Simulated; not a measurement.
Reaction (cleavage of the Al–Si bond): `CS[SiH2][AlH][NH2]` + H₂Se → `[NH2][AlH][SeH]` + `CS[SiH3]`

Isolated molecules relaxed with PBE0-D4/def2-TZVP; ΔE leaves out vibrations. CBS: MP2 limit from def2 TZ/QZ plus the TZ coupled-cluster correction, frozen cores. Functionals use def2-TZVPP. For Se outer-core shells are correlated without core-valence functions, which leaves a few kJ/mol of doubt a bond. Scalar relativity is left out up to krypton. One conformer a species, not always the lowest.

`CS[SiH2][AlH][NH2]`:

Cartesian coordinates in Å:
```
C 0.003 -0.974 -1.834
S -0.345 -2.182 -0.526
Si -1.151 -0.873 0.978
Al 0.636 0.690 1.583
N 0.914 2.060 0.496
H 0.475 -1.520 -2.651
H -0.918 -0.521 -2.200
H 0.687 -0.195 -1.492
H -2.402 -0.236 0.464
H -1.537 -1.796 2.082
H 1.655 0.502 2.784
H 0.320 2.319 -0.275
H 1.664 2.727 0.594
```

H₂Se:

```xyz
3

Se    0.650   -0.123    0.174
H    -0.028    0.231   -1.077
H    -0.623   -0.108    0.903
```

`[NH2][AlH][SeH]`:

Cartesian coordinates in Å:
```
N 0.008 -0.858 1.207
Al -0.291 -0.024 -0.316
Se 1.175 1.676 -0.914
H 0.762 -0.666 1.846
H -0.566 -1.607 1.560
H -1.513 -0.427 -1.228
H 0.425 1.906 -2.156
```

`CS[SiH3]`:

```xyz
9

C     0.622    1.319    0.443
S     0.255   -0.256    1.270
Si   -0.597   -1.307   -0.368
H     1.327    1.177   -0.376
H     1.075    1.968    1.191
H    -0.289    1.789    0.073
H    -0.962   -2.651    0.141
H     0.374   -1.430   -1.489
H    -1.805   -0.609   -0.883
```

Problem. Is it downhill or uphill in electronic energy at CCSD(T)/CBS, and by how much? (An estimate is asked.)

Solution. The calculation gave: Downhill: ΔE = -118.9 kJ/mol.

Problem. What do these levels give: r2SCANh-D4, CAM-B3LYP-D4, ωB97X-V, PBE, revPBE, BHLYP? (Best estimate.)

Solution. The program gave: r2SCANh-D4 -117.0, CAM-B3LYP-D4 -116.1, ωB97X-V -115.1, PBE -103.3, revPBE -105.2, BHLYP -125.6 kJ/mol.

Largest T1 diagnostic among the species: 0.012.

From PBE to PBE0 (25 % exact exchange), in def2-TZVPP and without D4, ΔE moves by −7.9 kJ/mol. In def2-TZVPP, CCSD(T) changes the Hartree–Fock value by +20.6 kJ/mol (the triples alone add +2.8 kJ/mol) and MP2 changes it by +9.9 kJ/mol. Leaving LDA and LC-ωPBE aside and taking each functional with its dispersion term where it has one, the values, not all of them listed here, spread over 21.2 kJ/mol, from B2PLYP to PBE-D4. LDA lies +3.3 kJ/mol from PBE without D4.

Wall-clock times of runs on species here (3 to 13 atoms): PBE-D4/def2-TZVPP single point (4 runs), 0.8 to 3.8 s each; PBE0-D4/def2-TZVPP single point (4 runs), 0.56 to 5.5 s each; B3LYP-D4/def2-TZVPP single point (4 runs), 0.81 to 8.5 s each; r2SCANh-D4/def2-TZVPP single point (4 runs), 1.2 to 6 s each; PBE0-D4/def2-TZVP relaxation (4 runs), 3.7 to 81 s each; PBE0-D4/def2-TZVP vibrational analysis (4 runs), 4.5 s to 3 min each. They ran on 2 to 4 threads of AMD EPYC 7R13 or Arm Neoverse V2 (where recorded). Some hosts were shared, and the program was a development build.
